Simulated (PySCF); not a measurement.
Al2(mu-NH2)2(Br)4 (Al₂Br₄H₄N₂), SMILES [Al]([Br])([Br])[NH2].[Br][Al]([Br])[NH2] (of the two monomers; the molecule is their bridged dimer), neutral, multiplicity 1.

Geometry: B3LYP-D3(BJ)/def2-SVP. The isomer is the one that the SMILES or the coordinates give; other isomers of the formula were not compared. One conformer was computed; it need not be the lowest.

Two levels are set side by side: PBE/def2-SVP (PySCF) and r2SCAN/def2-SVP (PySCF). Same geometry, gas phase. Differences are taken from unrounded values.

```
quantity                     r2SCAN    PBE  PBE minus r2SCAN
---------------------------  ------  -----  ----------------
orbital gap (eV)               6.71   5.88             -0.83
highest occupied level (eV)   -7.41  -6.98              0.43
lowest empty level (eV)       -0.69  -1.09             -0.40
mean polarisability (bohr³)   111.6  117.3               5.7
```

Rough cost on one machine, each run with all the roots and properties that it gave: r2SCAN against PBE about 4 times.
